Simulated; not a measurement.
Q: Lv, 116 electrons, occupied as [Rn] 5f14 6d10 7s2 7p4 (a chosen configuration; the ground configuration is not known). Method: Dirac Kohn-Sham, HCTH/407, spin-unpolarised, spherical densities, finite nucleus; open shells are shared between the two j in proportion to 2j + 1; Fermi nuclear charge, rms radius 6.12 fm (estimated from 0.836 A^(1/3) + 0.57 fm); computed with a radial shooting solver on a logarithmic mesh with Libxc functionals. Some entries of the table are withheld. Estimate them.

orbital     occ.  eigenvalue (hartree)  <r^2> (bohr^2)  <r> (bohr)
1s1/2          2             -7751.315       0.0001239    0.009158
2s1/2          2             -1604.505        0.001744     0.03749
2p1/2          2             -1570.730             (1)     0.02865
2p3/2          4             -1081.501             (2)     0.04280
3s1/2          2             -434.0197         0.01165      0.1000
3p1/2          2             -416.0129         0.01005     0.09191
3p3/2          4             -296.9260         0.01602      0.1171
3d3/2          4             -267.2526         0.01166     0.09959
3d5/2          6             -247.8732         0.01316      0.1063
4s1/2          2             -126.5375         0.05233      0.2147
4p1/2          2             -117.3723         0.05029         (3)
4p3/2          4             -82.99812         0.07404         (4)
4d3/2          4             -68.43434         0.06975      0.2460
4d5/2          6             -63.11012         0.07634      0.2577
4f5/2          6             -44.03075         0.06446      0.2365
4f7/2          8             -42.44350         0.06731      0.2420
5s1/2          2             -34.26751          0.1996      0.4221
5p1/2          2                   (5)          0.2048      0.4266
5p3/2          4                   (6)          0.2967      0.5141
5d3/2          4             -13.65865          0.3288         (7)
5d5/2          6             -12.26237          0.3597         (8)
6s1/2          2              -6.97417          0.7914      0.8432
6p1/2          2              -5.35046          0.8817      0.8884
5f5/2          6              -4.78918          0.4625      0.6327
5f7/2          8              -4.47308          0.4843      0.6474
6p3/2          4              -3.02835           1.365       1.105
6d3/2          4              -1.09539           2.081       1.353
6d5/2          6              -0.88730           2.381       1.446
7s1/2          2              -0.78370           4.304       1.959
7p1/2    1.33333              -0.39368           6.119       2.319
7p3/2    2.66667              -0.15109           13.29       3.380

A: 
(1) 2p1/2 <r^2> (bohr^2): 0.001095
(2) 2p3/2 <r^2> (bohr^2): 0.002241
(3) 4p1/2 <r> (bohr): 0.2095
(4) 4p3/2 <r> (bohr): 0.2551
(5) 5p1/2 eigenvalue (hartree): -30.03241
(6) 5p3/2 eigenvalue (hartree): -19.90707
(7) 5d3/2 <r> (bohr): 0.5388
(8) 5d5/2 <r> (bohr): 0.5638

Timing: the run behind this took 0.3 s of wall time on one thread (processor not recorded).
